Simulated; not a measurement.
Reaction (hydrogenolysis of a C–C bond): `CC(C)(C)[CH2][AlH][Cl]` + H₂ → `[CH3][AlH][Cl]` + `CC(C)C`

Calculated with an electronic-structure code (gas phase, PBE0-D4/def2-TZVP geometries, no zero-point term in ΔE). CCSD(T)/CBS is the MP2 limit (def2-TZVPP, def2-QZVPP) plus CCSD(T) − MP2 in def2-TZVPP, frozen cores. This one scheme is used for every species. DFT in def2-TZVPP. One conformer a species, not always the lowest.

`CC(C)(C)[CH2][AlH][Cl]`:

```xyz
19

C     0.982   -1.294    0.123
C     0.328    0.074    0.293
C    -0.963   -0.079    1.097
C     1.282    0.998    1.046
C    -0.010    0.670   -1.087
Al   -1.518   -0.244   -1.925
Cl   -3.199    0.905   -2.471
H     1.216   -1.739    1.095
H     1.915   -1.212   -0.441
H     0.330   -1.991   -0.412
H    -0.771   -0.460    2.104
H    -1.649   -0.799    0.624
H    -1.488    0.875    1.191
H     1.545    0.584    2.024
H     2.206    1.142    0.481
H     0.830    1.981    1.205
H    -0.289    1.725   -0.978
H     0.880    0.654   -1.729
H    -1.627   -1.790   -2.240
```

H₂:

Cartesian coordinates in Å:
```
H 0.294 -0.118 -0.196
H -0.294 0.118 0.196
```

`[CH3][AlH][Cl]`:

Cartesian coordinates in Å:
```
C 0.809 0.469 -0.080
Al -0.837 -0.554 -0.043
Cl -2.096 -0.423 1.638
H 1.671 -0.195 -0.201
H 0.957 1.058 0.827
H 0.821 1.151 -0.937
H -1.325 -1.507 -1.203
```

`CC(C)C`:

Z-matrix (Å, degrees):
```
C
C 1 1.522
H 1 1.093 2 111.4
H 1 1.093 2 111.4 3 120.6
H 1 1.095 2 110.6 3 -119.7
C 2 1.522 1 111.0 3 -178.3
C 2 1.522 1 111.0 3 57.8
H 2 1.098 1 107.9 3 -60.2
H 6 1.093 2 111.4 1 178.4
H 6 1.095 2 110.6 1 -61.9
H 6 1.093 2 111.4 1 57.8
H 7 1.093 2 111.4 1 -178.3
H 7 1.095 2 110.6 1 62.0
H 7 1.093 2 111.4 1 -57.7
```

CCSD(T)/CBS gives -15.4 kcal/mol.

**Question.** Another level gave -16.9 kcal/mol. Which?
A. PBE-QIDH/def2-TZVPP
B. CAM-B3LYP/def2-TZVPP
C. SCS-MP2/def2-TZVPP
D. BHLYP/def2-TZVPP

**Answer.** A. PBE-QIDH -16.9, CAM-B3LYP -21.4, BHLYP -22.9, SCS-MP2/def2-TZVPP -15.8 kcal/mol.

Largest T1 diagnostic among the species: 0.009.

In def2-TZVPP, CCSD(T) changes the Hartree–Fock value by +10.5 kcal/mol (the triples alone add +2.0 kcal/mol) and MP2 changes it by +12.3 kcal/mol. The D4 term adds +5.6 kcal/mol with B3LYP and +3.2 kcal/mol with PBE0; it sums over pairs of atoms, weighted by their polarisabilities, and B3LYP, whose exchange is more repulsive, gets the larger term. Leaving LDA and LC-ωPBE aside and taking each functional with its dispersion term where it has one, the values, not all of them listed here, spread over 6.0 kcal/mol, from B2PLYP to revPBE-D4. LDA lies +5.5 kcal/mol from PBE without D4.

B3LYP here is the variant with VWN-RPA as its local correlation; programs differ in this.

CCSD(T)/CBS has its own doubt, a few kJ/mol and more with outer-core shells, so smaller differences from it don't rank the levels.

Wall-clock times of runs on species here (2 to 19 atoms): CCSD(T)/def2-QZVPP single point, 0.15 s on 2 threads; PBE-D4/def2-TZVPP single point (4 runs), 0.1 to 13 s each on 2 to 4 threads, plus one NVIDIA H100 GPU for one of the runs; PBE0-D4/def2-TZVPP single point (4 runs), 0.05 to 14 s each on 2 to 4 threads, plus one NVIDIA H100 GPU for one of the runs; LC-wPBE/def2-TZVPP single point (2 runs), 1.4 to 14 s each on 2 to 4 threads, plus one NVIDIA H100 GPU for one of the runs; MP2/def2-QZVPP single point (3 runs), 11 to 17 s each on 2 to 4 threads, plus one NVIDIA H100 GPU for one of the runs; PBE0-D4/def2-TZVP vibrational analysis (3 runs), 0.15 to 83 s each on 2 to 4 threads. The processor was Intel Xeon 6975P-C (where recorded). Some hosts and some GPUs were shared, so the times are rough. The program was a development build.
